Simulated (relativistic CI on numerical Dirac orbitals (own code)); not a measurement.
# One change at a time: Am LXVII

Base calculation: Dirac-Coulomb-Breit CI, KLI orbitals optimised for each configuration, a model potential for QED, unscaled Slater integrals.

CI space (outside the closed core [Ar]): 3d¹⁰4s, 3d¹⁰4p, 3d¹⁰4d, 3d¹⁰4f, 3d¹⁰5s, 3d¹⁰5p, 3d¹⁰5d, 3d¹⁰5f, 3d¹⁰5g, 3d⁹4p², 3d⁹4s², 3d⁸4s4p², 3d¹⁰6s, 3d⁹4p4d, 3d¹⁰6p, 3d¹⁰6d, 3d¹⁰6f, 3d⁹4p4f, 3d⁹4s4p, 3d⁸4s4d², 3d⁹4d², 3d¹⁰7s, 3d⁸4s4f², 3d⁹4d4f, 3d⁹4s4d, 3d⁹4f², 3d¹⁰8s, 3d⁹4s4f, 3d⁸4s²4p, 3d⁹4s5s, 3d⁸4s²4d, 3d⁹4s5p, 3d⁸4s²4f, 3d⁸4s4p4d, 3d⁹4s5d, 3d⁹4s5f. Levels of other configurations are missing.

Variants: (1) one mean potential for all configurations. Shifts of the energy above 3d¹⁰4s ²S1/2, in eV, for the lowest level and the first level of each name with at least 55 % of one term (blank where a level changes its place among those of its configuration and J or its character, or is not in the variant):

| Level | Base | Δ(1) |
| --- | --- | --- |
| 3d¹⁰4s ²S1/2 | 0.00 | 0.00 |
| 3d¹⁰4p ²P°1/2 | 157.50 | +0.02 |
| 3d¹⁰4p ²P°3/2 | 542.25 | +0.01 |
| 3d¹⁰4d ²D3/2 | 765.04 | -0.09 |
| 3d¹⁰4d ²D5/2 | 842.96 | -0.09 |
| 3d¹⁰4f ²F°5/2 | 1075.36 | -0.37 |
| 3d¹⁰4f ²F°7/2 | 1098.97 | -0.37 |
| 3d¹⁰5s ²S1/2 | 2007.49 | -0.47 |
| 3d¹⁰5p ²P°1/2 | 2083.78 | -0.41 |
| 3d¹⁰5p ²P°3/2 | 2267.12 | -0.42 |
| 3d¹⁰5d ²D3/2 | 2374.80 | -0.47 |
| 3d¹⁰5d ²D5/2 | 2413.13 | -0.47 |
| 3d¹⁰5f ²F°5/2 | 2517.36 | -0.59 |
| 3d¹⁰5f ²F°7/2 | 2530.51 | -0.59 |
| 3d¹⁰5g ²G7/2 | 2587.62 | -0.74 |
| 3d¹⁰5g ²G9/2 | 2593.49 | -0.74 |
| 3d⁹4s² ²D5/2 | 2870.92 | -0.88 |
| 3d¹⁰6s ²S1/2 | 3016.09 | -0.56 |
| 3d¹⁰6p ²P°1/2 | 3058.71 | -0.48 |
| 3d⁹4s² ²D3/2 | 3090.03 | -0.60 |
| 3d¹⁰6p ²P°3/2 | 3160.37 | -0.52 |
| 3d¹⁰6d ²D3/2 | 3220.46 | -0.54 |

At this charge energies of transitions that change n are usually good to better than 1 %, and those within a shell (Δn = 0) to a few per cent.

Ionisation energy from one configuration of each of the two ions, the ground ones as tabulated or assumed: base 5047.18 eV. The NIST ASD value (theoretical) is 5050 ± 40 eV.

LS names give the leading component of a level, which can be under half, so a name can repeat, a term be missing and a line seem to break the LS rules.

Timing: of two timed runs behind this, the shorter took 3.7 s of wall time and the longer 5 s, on one thread (processor not recorded).
